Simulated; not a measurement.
Consider the cleavage of the Si–B bond: `OCOB[SiH3]` + `CSBO` → `CSBO[SiH3]` + `BOCO`.

Gas-phase electronic energies from the program, PBE0-D4/def2-TZVP geometries. CBS: MP2 limit from def2 TZ/QZ plus the TZ coupled-cluster correction, frozen cores. Functionals use def2-TZVPP. B3LYP here is the variant with VWN-RPA as its local correlation; programs differ in this. Each species was taken in one conformer, which may not be the lowest.

```json
{"level": "B3LYP-D4", "ΔE (kJ/mol)": "-113.1"}
{"level": "BHLYP-D4", "ΔE (kJ/mol)": "-123.8"}
{"level": "r2SCAN", "ΔE (kJ/mol)": "-105.4"}
{"level": "CCSD(T)/def2-SVP", "ΔE (kJ/mol)": "-94.1"}
```

Question: What does CCSD(T)/CBS give? (Estimate.)

Answer: the program gave: -112.5 kJ/mol. The listed levels differ from it by -0.6, -11.3, 7.1, 18.4 kJ/mol.

Largest T1 diagnostic among the species: 0.014.

From r2SCAN to r2SCAN0 (25 % exact exchange), in def2-TZVPP and without D4, ΔE moves by −3.9 kJ/mol. At CCSD(T), def2-SVP lies +18.4 kJ/mol from the extrapolated value and def2-TZVPP +2.2 kJ/mol. Leaving LDA and LC-ωPBE aside and taking each functional with its dispersion term where it has one, the values, not all of them listed here, spread over 35.1 kJ/mol, from BHLYP-D4 to PBE-D4.

CCSD(T)/CBS has its own doubt, a few kJ/mol and more with outer-core shells, so smaller differences from it don't rank the levels.

Wall times of runs on species here (9 to 12 atoms): PBE-D4/def2-TZVPP single point (4 runs), 2.2 to 2.8 s each; PBE0-D4/def2-TZVPP single point (4 runs), 2.4 to 3.4 s each; CCSD(T)/def2-SVP single point (4 runs), 2.2 to 5 s each; PBE0-D4/def2-TZVP vibrational analysis (4 runs), 1.7 to 2.8 min each. They ran on 2 to 4 threads of various Arm Neoverse and Intel Xeon processors. The hosts were shared, and the program was a development build.
